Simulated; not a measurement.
Reactions of CH₄AlFO (`C[O][AlH][F]`).

Gas-phase electronic energies from the program, PBE0-D4/def2-TZVP geometries. CBS: MP2 limit from def2 TZ/QZ plus the TZ coupled-cluster correction, frozen cores. This one scheme is used for every species. Functionals use def2-TZVPP. B3LYP here is the variant with VWN-RPA as its local correlation; programs differ in this. Open shells (•) are unrestricted, without spin–orbit coupling. For Br, Se, Ti outer-core shells are correlated without core-valence functions, which leaves a few kJ/mol of doubt a bond. Scalar relativity is left out up to krypton. One conformer a species, not always the lowest.

| reaction | r2SCAN-D4 (eV) | B3LYP-D4 (eV) | B2PLYP (eV) | CCSD/CBS(def2) (eV) | CCSD(T)/CBS(def2) (eV) |
| --- | --- | --- | --- | --- | --- |
| `C[O][AlH][F]` → `[OH][AlH][CH2]F` | 2.13 | 2.13 | 2.18 | 2.19 | 2.17 |
| `C[O][AlH][F]` + `CC(C)C(C)S` → `C[O][Al]([CH3])[F]` + `CC(C)CS` | -0.55 | -0.52 | -0.54 | -0.49 | -0.47 |
| `C[O][AlH][F]` → `[F][AlH]`• + `C[O]`• | 4.89 | 4.96 | 5.11 | 5.25 | 5.33 |
| `C[O][AlH][F]` + H₂S → `[F][AlH][SH]` + CH₃OH | 0.23 | 0.31 | 0.30 | 0.26 | 0.24 |
| `C[O][AlH][F]` + HBr → `C[O][AlH][Br]` + H–F | 0.22 | 0.27 | 0.28 | 0.19 | 0.18 |
| `C[O][AlH][F]` + CH₃SH → `C[S][AlH][F]` + CH₃OH | 0.31 | 0.37 | 0.39 | 0.34 | 0.31 |
| `C[O][AlH][F]` + H₂Se → `[F][AlH][SeH]` + CH₃OH | 0.18 | 0.25 | 0.24 | 0.17 | 0.16 |
| `C[O][AlH][F]` + `C=C[Si](O)(O)O[SiH3]` → `C[O][Al]([F])[O][SiH3]` + `C=C[SiH](O)O` | -0.14 | -0.11 | -0.17 | -0.16 | -0.15 |
| `C[O][AlH][F]` + `[Cl][Ti]([Cl])([Cl])[Br]` → `C[O][AlH][Br]` + `[F][Ti]([Cl])([Cl])[Cl]` | 0.00 | 0.07 | 0.17 | 0.08 | 0.17 |
| `C[O][AlH][F]` + `CBC1[SiH2][SiH2]1` → `C[BH][AlH][F]` + `COC1[SiH2][SiH2]1` | 3.49 | 3.40 | 3.50 | 3.51 | 3.51 |

Largest T1 diagnostic: 0.024, for `[F][Ti]([Cl])([Cl])[Cl]`.

Wall-clock times of runs on species here (2 to 18 atoms): PBE0-D4/def2-TZVPP single point (25 runs), 0.15 to 17 s each on 2 to 4 threads, plus one NVIDIA H100 GPU for 4 of the runs; PBE0-D4/def2-TZVP vibrational analysis (21 runs), 1.2 s to 3.6 min each on 2 to 4 threads. They ran on various AMD EPYC, Arm Neoverse and Intel Xeon processors (where recorded). Some hosts and some GPUs were shared with other jobs. The program was a development build.
